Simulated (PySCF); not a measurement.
- PBE0/pcSseg-1 with gauge-including orbitals
- geometry: GFN2-xTB
- program: PySCF
- no relativistic terms, single conformer, no solvent model, rapidly exchanging positions averaged

Scale: ¹H and ¹³C against TMS (reference shieldings calculated alike). Shifts are as computed. Against solution values, carbons near 30 ppm lie about +3 ppm off and those near 130 ppm about +5 ppm. Of 1211 compounds with measured shifts, 218 miss one by over three times the rms of a fit or turn the order of signals round; such compounds aren't used in these exercises.

(1) Order these molecules by the shift of their most shielded carbon, lowest δ first.
A. Cc1ccpc([SiH3])p1
B. [SiH3]/C=C/C[SiH3]
C. C=C1C[C@H]1O[SiH2]F
D. C[SiH2][Si@H](F)c1ccncc1

(2) Order these molecules by the shift of their most deshielded carbon-bound hydrogen, lowest δ first.
A. Cc1ccpc([SiH3])p1
B. C[SiH2][Si@H](F)c1ccncc1
C. [SiH3]/C=C/C[SiH3]

(3) How many ¹³C and ¹H signals does each give (equivalence by symmetry and fast rotation, but not about amide C–N or C=N bonds)? `Cc1ccpc([SiH3])p1`, `C=C1C[C@H]1O[SiH2]F`, `[SiH3]/C=C/C[SiH3]`, `c1ccc(C2CC2)pc1`, `C[SiH2][Si@H](F)c1ccncc1`

Results:

(1) D (-10.9 ppm, methyl carbon bonded to Si), C (16.1 ppm, three-membered-ring carbon), B (24.7 ppm, allylic sp3 CH2 bonded to Si), A (29.3 ppm, methyl carbon on an aromatic ring).

(2) C (6.55 ppm, hydrogen on an alkene CH), B (9.04 ppm, hydrogen on an aromatic CH next to a ring nitrogen), A (9.47 ppm, hydrogen on an aromatic CH).

(3) Cc1ccpc([SiH3])p1: 5 C, 4 H; C=C1C[C@H]1O[SiH2]F: 4 C, 7 H; [SiH3]/C=C/C[SiH3]: 3 C, 5 H; c1ccc(C2CC2)pc1: 7 C, 7 H; C[SiH2][Si@H](F)c1ccncc1: 4 C, 6 H.

Cost: 5 timed runs behind this (PBE0/pcSseg-1 NMR shielding; inputs of 14 to 20 atoms) took 24 s to 1.9 min of wall time each (median 45 s), on one thread of Arm Neoverse N1 or Arm Neoverse V1 (where recorded). Some hosts were shared, so the times are rough.
